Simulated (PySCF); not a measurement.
Several orderings of computed values.

Species are written as SMILES; each is one conformer at its optimised geometry, gas phase, non-relativistic unless stated; the electronic structure was computed with PySCF and density fitting.

Dipoles, sizes and rotational constants follow the conformer. The torsions of the flexible species, by atom-mapped SMILES:
- `[CH3:1][C:2]#[C:3][C:4]#[C:5]/[CH:6]=[CH:7]\[CH2:8][SiH3:9]`: C6–C7–C8–Si9 -95°
- `[F:1][SiH2:2][Si@H:3]([SiH3:4])[SiH2:5][CH2:6][Cl:7]`: F1–Si2–Si3–Si4 150°, Si2–Si3–Si5–C6 40°, Si3–Si5–C6–Cl7 45°
- `[CH:1]#[C:2][C@H:3]([CH3:4])[C:5]1=[CH:6][SiH2:7][CH:8]=[CH:9]1`: C2–C3–C5–C6 18°
- `[F:1][CH2:2][C:3]1=[CH:4][C@@H:5]2[CH:6]=[CH:7][C@H:8]1[CH:9]=[C:10]2[F:11]`: F1–C2–C3–C4 0°
- `[CH2:1]=[CH:2][c:3]1[cH:4][c:5]([CH2:6][F:7])[cH:8][cH:9][c:10]1[F:11]`: C1–C2–C3–C4 10°, C4–C5–C6–F7 -177°
- `[CH3:1][Si:2]([CH3:3])([CH3:4])[PH2:5]`: H–P5–Si2–C1 46°, H–P5–Si2–C1 -46°
- `[CH3:1][P:2]([CH3:3])[CH2:4][CH2:5][C:6]([F:7])([F:8])[F:9]`: C1–P2–C4–C5 177°, P2–C4–C5–C6 177°, C4–C5–C6–F7 179°
- `[CH3:1][O:2][C:3](=[O:4])[PH:5][C:6]#[C:7][P:8]([CH3:9])[CH3:10]`: C1–O2–C3–O4 1°, O2–C3–P5–C6 58°

The conformers of `CC1=C[C@@H]2C(F)=C(F)[C@@H]3[C@H]1[C@@H]32` aren't listed.

(1) Rank by HOMO–LUMO gap, lowest first (PBE0/pcSseg-1 at GFN2-xTB geometries).
A. `F[SiH2][Si@H]([SiH3])[SiH2]CCl`
B. `C#C[C@H](C)C1=C[SiH2]C=C1`
C. `C(=C/C[SiH3])/C#CC#CC`
D. `C[SiH2]C#CC(=C)C#CC`
E. `Cn1ccnc1`
F. `CC1=C[C@@H]2C(F)=C(F)[C@@H]3[C@H]1[C@@H]32`

(2) By how much do the two ends of that ranking differ?

(3) Rank by HOMO energy, highest first (PBE0/pcSseg-1 at GFN2-xTB geometries).
A. `Cn1ccnc1`
B. `FCC1=C[C@@H]2C=C[C@H]1C=C2F`
C. `C(C#CC)(C#C[SiH2]C)=C`
D. `F[SiH2][Si@H]([SiH3])[SiH2]CCl`
E. `Cc1ncc[nH]1`
F. `C[Si](C)(C)P`
G. `C(=C)c1cc(CF)ccc1F`

(4) By how much do the two ends of that ranking differ?

(5) Rank by dipole moment, highest first (PBE0/pcSseg-1 at GFN2-xTB geometries).
A. `FCC1=C[C@@H]2C=C[C@H]1C=C2F`
B. `CC#CC#C/C=C\C[SiH3]`
C. `CP(C)CCC(F)(F)F`
D. `C[SiH2]C#CC(C#CC)=C`

(6) Rank by smallest rotational constant, highest first (GFN2-xTB).
A. `C[Si](C)(C)P`
B. `Cn1ccnc1`
C. `FCC1=C[C@@H]2C=C[C@H]1C=C2F`
D. `F[SiH2][Si@H]([SiH3])[SiH2]CCl`
E. `C=C(C#CC)C#C[SiH2]C`
F. `C=Cc1cc(CF)ccc1F`
G. `COC(=O)PC#CP(C)C`

(7) Give the two extremes of that set in cm⁻¹.

## Answers

(1) C (5.03 eV), B (5.21 eV), D (5.35 eV), F (6.52 eV), A (6.82 eV), E (7.28 eV).

(2) By 2.25 eV, between `Cn1ccnc1` and `CC#CC#C/C=C\C[SiH3]`.

(3) B (-6.18 eV), E (-6.39 eV), A (-6.59 eV), C (-6.74 eV), G (-6.85 eV), F (-7.12 eV), D (-8.17 eV).

(4) By 1.99 eV, between `FCC1=C[C@@H]2C=C[C@H]1C=C2F` and `F[SiH2][Si@H]([SiH3])[SiH2]CCl`.

(5) C (2.47 D), A (2.07 D), D (1.48 D), B (0.87 D).

(6) B (2.680 GHz), A (1.946 GHz), C (0.762 GHz), D (0.615 GHz), F (0.520 GHz), E (0.438 GHz), G (0.373 GHz).

(7) `COC(=O)PC#CP(C)C`: 0.0125 cm⁻¹; `Cn1ccnc1`: 0.0894 cm⁻¹.

Timing: 12 timed runs behind this (PBE0/pcSseg-1 NMR shielding; inputs of 12 to 20 atoms) took 11 s to 3 min of wall time each (median 42 s), on one thread of various AMD EPYC, Arm Neoverse and Intel Xeon processors (where recorded). Some hosts were shared with other jobs.
